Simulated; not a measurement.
A set of 12 reactions (substitution), with CCSD(T)/CBS values in kJ/mol:

```
                                                                        reaction     ΔE
                      `COC(C)(C)C` + `C[NH][GaH2]` → `C[N](C)[GaH2]` + `COC(C)C`   35.1
                `[CH3][GeH2][CH](F)F` + `OC(F)F` → `FC(F)OC(F)F` + `[CH3][GeH3]`   15.1
                     `FCN[SiH2][SiH3]` + `CB(O)O` → `CB(O)OCF` + `N[SiH2][SiH3]`    8.8
                           `N[SiH2]C[SiH](N)F` + NH₃ → `NC[SiH](N)F` + `N[SiH3]`  115.2
                                   `C=CC(N)[SeH]` + `CBO` → `C=COBC` + `NC[SeH]`   62.7
                                     `N[SiH2]CCF` + `NBO` → `NBOCCF` + `N[SiH3]`   84.0
            `C[SiH](S)O[SiH3]` + `C[SiH](N)N` → `CN[SiH](C)N` + `[SiH3]O[SiH2]S`   93.2
                                          `CNC(=N)O` + HBr → `N=C(O)Br` + CH₃NH₂   73.7
              `[F][GeH2][O]C(F)(F)F` + `C=CS` → `C=CSC(F)(F)F` + `[OH][GeH2][F]`   31.2
                            `[CH3][AlH][OH]` + `CCCCN` → `CCCCNC` + `[OH][AlH2]`   73.6
`C[O][SnH]([CH3])[NH2]` + `C[Si](N)(O)Br` → `CO[Si](C)(N)Br` + `C[O][SnH2][NH2]`   93.7
                                           `C#COC=N` + `OCF` → `N=COCF` + `C#CO`   15.8
```

Isolated molecules relaxed with PBE0-D4/def2-TZVP; ΔE leaves out vibrations. CCSD(T)/CBS is the MP2 limit (def2-TZVPP, def2-QZVPP) plus CCSD(T) − MP2 in def2-TZVPP, frozen cores. This one scheme is used for every species. DFT in def2-TZVPP. B3LYP here is the variant with VWN-RPA as its local correlation; programs differ in this. def2 core potentials past Kr. For Br, Ga, Ge, Se, Sn outer-core shells are correlated without core-valence functions, which leaves a few kJ/mol of doubt a bond. Scalar relativity is left out up to krypton. Each species was taken in one conformer, which may not be the lowest.

Q: Give the mean, mean absolute and largest difference (level minus CCSD(T)/CBS, kJ/mol) for: r2SCAN-D4, B3LYP-D4, ωB97X-V, B2PLYP, r2SCAN, PBE0, B3LYP, HF/def2-TZVPP, MP2/def2-TZVPP, SCS-MP2/def2-TZVPP, CCSD/def2-TZVPP, CCSD(T)/def2-TZVPP, HF/def2-QZVPP, CCSD/CBS(def2). (Estimate.)

A: Computed: 
```
             level  mean  mean absolute  largest
         r2SCAN-D4  -1.5            3.3     -7.9
          B3LYP-D4  -4.1            4.7    -12.6
           ωB97X-V  -4.4            6.3    -13.4
            B2PLYP  -3.2            3.9     -8.6
            r2SCAN  -1.8            3.5     -8.2
              PBE0  -2.9            4.3     -8.3
             B3LYP  -5.5            6.4    -15.8
     HF/def2-TZVPP  -7.8           15.9     33.0
    MP2/def2-TZVPP   1.7            2.4      7.2
SCS-MP2/def2-TZVPP  -2.2            3.5      5.6
   CCSD/def2-TZVPP  -2.2            4.5     12.0
CCSD(T)/def2-TZVPP  -1.8            3.0      7.4
     HF/def2-QZVPP  -7.9           16.1     33.1
    CCSD/CBS(def2)  -0.4            1.6      4.6
```

The largest T1 diagnostic in the set is 0.015, for `C[N](C)[GaH2]` (customary mark 0.02).

CCSD(T)/CBS is a level of theory with its own doubt, and the functionals carry their triple-zeta basis error, so these figures describe this set and don't rank the functionals.

Wall-clock times of runs on species here (2 to 19 atoms): PBE0-D4/def2-TZVPP single point (47 runs), 0.45 to 14 s each on 2 to 4 threads, plus one NVIDIA H100 GPU for 5 of the runs; r2SCAN-D4/def2-TZVPP single point (47 runs), 1 to 12 s each on 2 to 4 threads, plus one NVIDIA H100 GPU for 5 of the runs; wB97X-V/def2-TZVPP single point (47 runs), 1.1 to 19 s each on 2 to 4 threads, plus one NVIDIA H100 GPU for 5 of the runs; MP2/def2-QZVPP single point (35 runs), 3.5 to 42 s each on 2 to 4 threads, plus one NVIDIA H100 GPU for 8 of the runs; PBE0-D4/def2-TZVP relaxation (47 runs), 2.4 s to 6.5 min each on 2 to 4 threads, plus one NVIDIA H100 GPU for 8 of the runs; PBE0-D4/def2-TZVP vibrational analysis (28 runs), 3.5 s to 3.7 min each on 2 to 4 threads. They ran on various AMD EPYC, Arm Neoverse and Intel Xeon processors (where recorded). Some hosts and some GPUs were shared with other jobs. The program was a development build.
